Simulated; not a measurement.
Geometry (Å), basis aug-cc-pVDZ:
```xyz
3

F     -1.12968    -0.21998     0.01408
C     -0.02345     0.49606     0.02044
F      1.14532    -0.11072    -0.02771
```

Output of a run of the program:

```
WARN dft: RAYON_NUM_THREADS=1 ignored (pool sized by the plan → 1); use --threads N
Functional definition: HF
integrals: 0.07 GiB planned
658 factors; integrals over basis functions are off by at most 4.1e-4 eV
mean field: 0.14 GiB planned
mean field evaluation 1: about -6437.0162 eV, gradient 1.8e1 eV
mean field evaluation 2: about -6437.0175 eV, gradient 1.8e1 eV
mean field evaluation 4: about -6439.1112 eV, gradient 3.7e0 eV
mean field evaluation 8: about -6439.3057 eV, gradient 2.4e-1 eV
mean field evaluation 16: about -6439.2564 eV, gradient 1.6e0 eV
mean field -6439.30662771 eV, -236.6401538497 hartree, gradient 1.1e-6 eV, S^2 2.007446; 0 other end points of the search recorded, 0 dependent functions left out
3 core orbitals not correlated
reference -6439.30662771 eV, -236.6401538497 hartree; 10, 8 occupied and 56, 58 virtual orbitals, 658 factors
densities: 0.43 GiB planned
second order -13.28360082 eV of doubles, -0.00000000 eV of singles
coupled cluster: 0.32 GiB planned
cycle   1  -13.17755230 eV  change    1.1e-1 eV  update   9.2e-2
cycle   2  -13.50234863 eV  change   -3.2e-1 eV  update   2.7e-2
cycle   3  -13.59914316 eV  change   -9.7e-2 eV  update   1.7e-2
cycle   4  -13.59323533 eV  change    5.9e-3 eV  update   5.2e-3
cycle   5  -13.59191801 eV  change    1.3e-3 eV  update   2.5e-3
cycle   6  -13.59379245 eV  change   -1.9e-3 eV  update   7.7e-4
cycle   7  -13.59388449 eV  change   -9.2e-5 eV  update   3.2e-4
cycle   8  -13.59381996 eV  change    6.5e-5 eV  update   1.2e-4
cycle   9  -13.59384654 eV  change   -2.7e-5 eV  update   4.4e-5
cycle  10  -13.59382961 eV  change    1.7e-5 eV  update   1.5e-5
cycle  11  -13.59383742 eV  change   -7.8e-6 eV  update   5.7e-6
cycle  12  -13.59384084 eV  change   -3.4e-6 eV  update   2.0e-6
perturbative correction -0.35884024 eV, -0.0131871357 hartree
the calculation of the forces begins
Total energy: -6453.25930880 eV, -237.1529054221 hartree
Atom 0 at    -1.129685    -0.219984     0.014084 Å, force    -0.823137    -0.556505    -0.005684 eV/Å
Atom 1 at    -0.023448     0.496063     0.020441 Å, force    -0.048763     1.031604     0.042508 eV/Å
Atom 2 at     1.145317    -0.110725    -0.027711 Å, force     0.871899    -0.475099    -0.036824 eV/Å
Dipole moment:    -0.004337     0.091745     0.003780 e Å
```

Task: Write an input that produces this run.

Result: This is not unique; one that fits is 
Input:
```yaml
crystal:
  periodic: [false, false, false]
  atoms:
    - {symbol: F, position_ang: [-1.12968485, -0.21998396, 0.01408414]}
    - {symbol: C, position_ang: [-0.02344835, 0.49606341, 0.02044072]}
    - {symbol: F, position_ang: [1.14531708, -0.11072499, -0.02771129]}
basis:
  gaussian:
    orbitals: aug-cc-pVDZ
magnetization: {spin_polarized: true, initial_magnetization: 2}
correlation: {method: ccsd_t, electrons: outside_noble_gas}
output: {forces: true}
```
